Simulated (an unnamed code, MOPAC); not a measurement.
Molecule: ZrO$_{2}$, net charge 0, singlet state. SMILES: [O]=[Zr]=[O]
Coordinates optimised at B3LYP-D3(BJ)/def2-TZVP (unnamed code):
```
Zr
O 1 1.7761
O 1 1.7761 2 108.18
```

Unscaled harmonic wavenumbers (cm⁻¹) in rising order, each level at its own minimum reached from this structure; the order of modes can differ between levels, and a negative number is imaginary. B3LYP-D3(BJ)/def2-TZVP (unnamed code): 303, 866, 936.

PM6 (MOPAC): 184, 845, 931. Zero-point energy 2.8 against 3.0 kcal/mol; where all levels lie over 400 cm⁻¹, the wavenumbers are on average 0.985 times those of B3LYP-D3(BJ)/def2-TZVP.

PM7 (MOPAC): 286, 824, 828. Zero-point energy 2.8 against 3.0 kcal/mol; where all levels lie over 400 cm⁻¹, the wavenumbers are on average 0.918 times those of B3LYP-D3(BJ)/def2-TZVP.

HF/3-21G (unnamed code): 313, 1014, 1066. Zero-point energy 3.4 against 3.0 kcal/mol; where all levels lie over 400 cm⁻¹, the wavenumbers are on average 1.156 times those of B3LYP-D3(BJ)/def2-TZVP.

HF/6-31G* with LANL2DZ past Ar (unnamed code): 305, 955, 1022. Zero-point energy 3.3 against 3.0 kcal/mol; where all levels lie over 400 cm⁻¹, the wavenumbers are on average 1.098 times those of B3LYP-D3(BJ)/def2-TZVP.
